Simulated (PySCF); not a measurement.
This PySCF input asks for the NMR shieldings of `BrB1CCCCS1`, C$_{4}$H$_{8}$BBrS; the geometry comes from GFN2-xTB.

```python
import basis_set_exchange as bse
import numpy as np
from pyscf import gto, dft
from pyscf.prop import nmr

atoms = """
Br    1.954392    3.034325   -0.575211
B     0.823797    1.560512   -0.196822
C     1.404317    0.094688   -0.345480
C     0.517152   -1.027592    0.206636
C    -0.939057   -0.852618   -0.221460
C    -1.614730    0.284450    0.521594
S    -0.853386    1.929234    0.228243
H     2.395200    0.024915    0.115194
H     1.576231   -0.091722   -1.413814
H     0.569082   -1.032651    1.298479
H     0.887342   -1.992584   -0.144512
H    -1.498204   -1.766529   -0.007521
H    -0.988460   -0.673645   -1.298408
H    -1.584908    0.119141    1.599317
H    -2.653182    0.398067    0.211852
"""
names = dict.fromkeys(["Br", "B", "C", "S", "H"], "pcSseg-1")
basis = {el: gto.basis.parse(bse.get_basis(n, elements=[el], fmt="nwchem")) for el, n in names.items()}
mol = gto.M(atom=atoms, basis=basis, charge=0, verbose=0)
mf = dft.RKS(mol, xc="PBE0")
mf.grids.level = 2
mf.grids.alignment = dft.numint.BLKSIZE   # the property module wants whole blocks of grid points
mf.conv_tol = 1e-9
mf.kernel()

calc = nmr.RKS(mf)   # GIAO
C = mf.mo_coeff
Co = C[:, mf.mo_occ > 0]
resp = mf.gen_response(singlet=True, hermi=2)
def vind(x):   # induced exchange potential for any number of trial vectors
    d = np.einsum("pi,xij,qj->xpq", C, 2 * x.reshape(-1, C.shape[1], Co.shape[1]), Co, optimize=True)
    return np.einsum("xpq,pi,qj->xij", resp(d - d.transpose(0, 2, 1)), C, Co, optimize=True).ravel()
mo1, _ = nmr.rhf.solve_mo1(calc, with_cphf=vind)
sigma = calc.kernel(mo1)
for i, s in enumerate(sigma):   # ppm
    w = np.linalg.eigvalsh((s + s.T) / 2)
    print("%2d %-2s iso %8.1f  s11 %8.1f  s22 %8.1f  s33 %8.1f" % (i, mol.atom_pure_symbol(i), w.mean(), *w))
```

Question: What are the results?

Answer: 
```
 0 Br iso   2254.7  s11   1717.2  s22   2425.2  s33   2621.8
 1 B  iso     31.3  s11    -28.1  s22     22.3  s33     99.7
 2 C  iso    157.3  s11    140.0  s22    161.3  s33    170.5
 3 C  iso    159.4  s11    150.7  s22    160.1  s33    167.4
 4 C  iso    157.1  s11    152.6  s22    153.4  s33    165.2
 5 C  iso    150.9  s11    139.5  s22    153.6  s33    159.6
 6 S  iso    405.7  s11    188.9  s22    455.2  s33    573.0
 7 H  iso     29.9  s11     24.1  s22     30.7  s33     34.8
 8 H  iso     30.2  s11     25.2  s22     30.5  s33     34.8
 9 H  iso     30.4  s11     26.7  s22     28.6  s33     35.8
10 H  iso     29.7  s11     24.0  s22     28.3  s33     36.8
11 H  iso     29.6  s11     24.4  s22     27.7  s33     36.9
12 H  iso     30.3  s11     27.2  s22     28.2  s33     35.6
13 H  iso     28.8  s11     24.0  s22     27.2  s33     35.3
14 H  iso     28.9  s11     23.0  s22     27.4  s33     36.1
```

These numbers come from an equivalent density-fitted implementation of the same equations, which agrees with the script to about 0.01 ppm for H and up to a few tenths of a ppm for heavy atoms, so last digits may differ.

Relativistic effects, spin–orbit coupling among them, are left out; they matter for Br and for the light atoms bonded to it.

Size and cost of the density-fitted run: 190 basis functions, 58 s wall time on 1 thread of an Arm Neoverse N1, shared host; peak memory 0.99 GiB.
